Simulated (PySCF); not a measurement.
# MgAt: frontier orbitals

LDA at R = 2.695 Å; Mg aug-cc-pVDZ, At aug-cc-pVDZ-PP with ECP60; scalar-relativistic core potentials (PySCF 2.14). State: ²Σ⁺ (doublet), unpaired electrons σ ↑. Only the outer orbitals are listed, counted within each symmetry, core potentials removing the inner ones.

| spin | orbital | occ. | ε (eV) | on Mg (%) | main shells (%) |
| --- | --- | --- | --- | --- | --- |
| α | 7σ | 1 | -18.62 | 3 | 97 At s |
| α | 8σ | 1 | -7.66 | 39 | 61 At p, 34 Mg s |
| α | 4π | 1 | -6.07 | 5 | 95 At p |
| α | 4π | 1 | -6.07 | 5 | 95 At p |
| α | 9σ | 1 | -4.91 | 82 | 62 Mg s, 20 Mg p, 18 At p |
| α | 5π | 0 | -1.99 | 97 | 94 Mg p |
| α | 5π | 0 | -1.99 | 97 | 94 Mg p |
| α | 10σ | 0 | -0.92 | 96 | 78 Mg p, 10 Mg d, 9 Mg s |
| β | 7σ | 1 | -18.54 | 3 | 97 At s |
| β | 8σ | 1 | -7.42 | 34 | 66 At p, 27 Mg s |
| β | 4π | 1 | -6.02 | 4 | 96 At p |
| β | 4π | 1 | -6.02 | 4 | 96 At p |
| β | 9σ | 0 | -3.95 | 88 | 76 Mg s, 13 At p, 11 Mg p |
| β | 5π | 0 | -1.38 | 98 | 97 Mg p |
| β | 5π | 0 | -1.38 | 98 | 97 Mg p |

Question: Which are the highest filled and the lowest empty level, where do they sit, and how wide is the gap?

Answer: Highest filled α 9σ at -4.91 eV (in %: 62 Mg s, 20 Mg p, 18 At p); lowest empty β 9σ at -3.95 eV (in %: 76 Mg s, 13 At p, 11 Mg p); the gap at LDA is 0.96 eV.

The bond order (Mayer) is 1.06, the ⟨S²⟩ is 0.751 and the charge on Mg (Mulliken, basis-dependent) is 0.21. The charge on Mg (Löwdin, basis-dependent) is 0.22, the dipole moment (positive dipole means Mg(−)At(+)) is -3.14 D and the polarisability along the bond is 127.1 bohr³. The polarisability across the bond is 84.5 bohr³.

These are scalar-relativistic numbers at best; spin–orbit coupling would shift them, the dissociation energy most. The state is the lowest determinant that a PBE0 search found; another state may lie lower at other levels.
